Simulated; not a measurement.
Results of a calculation; reference values are marked as such.
Isoelectronic series with 52 electrons, all held in the configuration [Kr] 4d10 5s2 5p4, which need not be the ground one along the series. Level of theory: Dirac Kohn-Sham, BLYP, spin-unpolarised, spherical densities, point nucleus; open shells are shared between the two j in proportion to 2j + 1 (a radial shooting solver on a logarithmic mesh with Libxc functionals). Total energies (hartree) and orbital eigenvalues (hartree):

| ion | E (hartree) | 5p3/2 | 5p1/2 | 5s1/2 |
|---|---|---|---|---|
| Te | -6797.46034 | -0.20389 | -0.23328 | -0.55041 |
| Nd8+ | -9614.4589 | -4.54188 | -4.73023 | -5.47820 |
| Er16+ | -13002.7250 | -11.91887 | -12.44144 | -13.62300 |
| Os24+ | -17000.4300 | -22.07585 | -23.20775 | -24.84530 |
| Po32+ | -21661.1586 | -34.97604 | -37.13366 | -39.26139 |
| U40+ | -27060.1752 | -50.63207 | -54.43456 | -57.09947 |
| Fm48+ | -33307.2745 | -69.07806 | -75.44520 | -78.71203 |
| Hs56+ | -40573.2922 | -90.35915 | -100.6808 | -104.6423 |
| Lv64+ | -49152.9096 | -114.5225 | -130.9901 | -135.7894 |

Time and hardware: 9 timed runs behind this took 0.12 to 0.14 s of wall time each (median 0.13 s), on one thread (processor not recorded).
